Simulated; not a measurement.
Reactions of `CCOB(C)Cl`.

Calculated with an electronic-structure code (gas phase, PBE0-D4/def2-TZVP geometries, no zero-point term in ΔE). CCSD(T)/CBS adds triple-zeta CCSD(T) − MP2 to the extrapolated MP2 energy (def2 sets, frozen cores). This one scheme is used for every species. DFT in def2-TZVPP. Triplets are unrestricted, without spin–orbit coupling. Each species was taken in one conformer, which may not be the lowest.

```json
{"reaction": "`CCOB(C)Cl` + HCl → `CCOB(Cl)Cl` + CH₄", "r2SCAN-D4 (kJ/mol)": "-76", "ωB97M-V (kJ/mol)": "-72", "B2PLYP (kJ/mol)": "-75", "CCSD(T)/CBS(def2) (kJ/mol)": "-70"}
{"reaction": "`CCOB(C)Cl` + H₂ → `CBCl` + `CCO`", "r2SCAN-D4 (kJ/mol)": "135", "ωB97M-V (kJ/mol)": "131", "B2PLYP (kJ/mol)": "126", "CCSD(T)/CBS(def2) (kJ/mol)": "130"}
{"reaction": "`CCOB(C)Cl` + H₂ → `CBOCC` + HCl", "r2SCAN-D4 (kJ/mol)": "86", "ωB97M-V (kJ/mol)": "79", "B2PLYP (kJ/mol)": "74", "CCSD(T)/CBS(def2) (kJ/mol)": "78"}
{"reaction": "`CCOB(C)Cl` → `CCOBCl` + `[CH2]` (triplet)", "r2SCAN-D4 (kJ/mol)": "472", "ωB97M-V (kJ/mol)": "494", "B2PLYP (kJ/mol)": "478", "CCSD(T)/CBS(def2) (kJ/mol)": "491"}
{"reaction": "`CCOB(C)Cl` + `CBN[SiH3]` → `CCBN[SiH3]` + `CCOBCl`", "r2SCAN-D4 (kJ/mol)": "70", "ωB97M-V (kJ/mol)": "67", "B2PLYP (kJ/mol)": "61", "CCSD(T)/CBS(def2) (kJ/mol)": "64"}
{"reaction": "`CCOB(C)Cl` + CH₄ → `CB(C)Cl` + `CCO`", "r2SCAN-D4 (kJ/mol)": "147", "ωB97M-V (kJ/mol)": "146", "B2PLYP (kJ/mol)": "148", "CCSD(T)/CBS(def2) (kJ/mol)": "146"}
{"reaction": "`CCOB(C)Cl` + `CC(=O)O` → `CB(Cl)OC(C)=O` + `CCO`", "r2SCAN-D4 (kJ/mol)": "50", "ωB97M-V (kJ/mol)": "48", "B2PLYP (kJ/mol)": "49", "CCSD(T)/CBS(def2) (kJ/mol)": "48"}
{"reaction": "`CCOB(C)Cl` + `[SiH3]OBCl` → `CBOCC` + `[SiH3]OB(Cl)Cl`", "r2SCAN-D4 (kJ/mol)": "21", "ωB97M-V (kJ/mol)": "21", "B2PLYP (kJ/mol)": "19", "CCSD(T)/CBS(def2) (kJ/mol)": "22"}
{"reaction": "`CCOB(C)Cl` + `N=C=O` → `CB(Cl)N=C=O` + `CCO`", "r2SCAN-D4 (kJ/mol)": "41", "ωB97M-V (kJ/mol)": "43", "B2PLYP (kJ/mol)": "39", "CCSD(T)/CBS(def2) (kJ/mol)": "43"}
{"reaction": "`CCOB(C)Cl` + H₂ → `CCOBCl` + CH₄", "r2SCAN-D4 (kJ/mol)": "-10", "ωB97M-V (kJ/mol)": "-12", "B2PLYP (kJ/mol)": "-21", "CCSD(T)/CBS(def2) (kJ/mol)": "-12"}
```

Largest T1 diagnostic: 0.018, for `N=C=O`.

Wall-clock times of runs on species here (2 to 15 atoms): PBE0-D4/def2-TZVPP single point (19 runs), 0.05 to 39 s each on 2 to 4 threads, plus one NVIDIA H100 GPU for 2 of the runs; B97M-V/def2-TZVPP single point (16 runs), 0.15 to 86 s each on 2 to 4 threads; CCSD(T)/def2-TZVPP single point (19 runs), 0.1 s to 7.4 min each on 2 to 4 threads, plus one NVIDIA H100 GPU for 4 of the runs; PBE0-D4/def2-TZVP vibrational analysis (15 runs), 0.15 s to 5 min each on 2 to 4 threads. They ran on various AMD EPYC, Arm Neoverse and Intel Xeon processors (where recorded). Some hosts and some GPUs were shared with other jobs. The program was a development build.
